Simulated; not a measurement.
Geometry (Å), basis cc-pVTZ:
```xyz
5

B     -0.63828     0.19446     0.00070
N      0.63078    -0.32100    -0.00355
H     -1.61807    -0.55360    -0.02142
H     -0.93313     1.40011     0.02575
H      1.32712     0.42819     0.01699
```

Output of a run of the program:

```
WARN dft: RAYON_NUM_THREADS=1 ignored (pool sized by the plan → 1); use --threads N
Functional definition: HF
integrals: 0.02 GiB planned
206 factors; integrals over basis functions are off by at most 1.0e0 eV
252 factors; integrals over basis functions are off by at most 7.4e-1 eV
mean field: 0.12 GiB planned
mean field evaluation 1: about -2200.0675 eV, gradient 1.6e1 eV
mean field evaluation 2: about -2200.9173 eV, gradient 6.2e0 eV
mean field evaluation 4: about -2201.0429 eV, gradient 6.6e-1 eV
mean field evaluation 8: about -2201.0457 eV, gradient 2.4e-6 eV
mean field -2201.04566621 eV, -80.8869363107 hartree, gradient 2.4e-6 eV, S^2 0.000000; 0 other end points of the search recorded, 0 dependent functions left out
2 core orbitals not correlated
reference -2201.04566621 eV, -80.8869363107 hartree; 6, 6 occupied and 94, 94 virtual orbitals, 252 factors
second order -9.36400773 eV of doubles, -0.00000000 eV of singles
Total energy: -2210.40967393 eV, -81.2310572476 hartree
```

Write an input that produces this run.

This is not unique; one that fits is 
```yaml
crystal:
  periodic: [false, false, false]
  atoms:
    - {symbol: B, position_ang: [-0.63828070, 0.19445736, 0.00069969]}
    - {symbol: N, position_ang: [0.63078365, -0.32099861, -0.00354644]}
    - {symbol: H, position_ang: [-1.61807449, -0.55359993, -0.02141969]}
    - {symbol: H, position_ang: [-0.93312821, 1.40011256, 0.02575142]}
    - {symbol: H, position_ang: [1.32712062, 0.42819083, 0.01699493]}
basis:
  gaussian:
    orbitals: cc-pVTZ
    fitting: {mean_field: def2-universal-jkfit, correlation: cc-pVTZ-RIFIT.json}
total_charge: -1
magnetization: {spin_polarized: false}
correlation: {method: mp2, electrons: outside_noble_gas}
``` A basis named .json is the Basis Set Exchange file of that set.

Keys are those of the program.
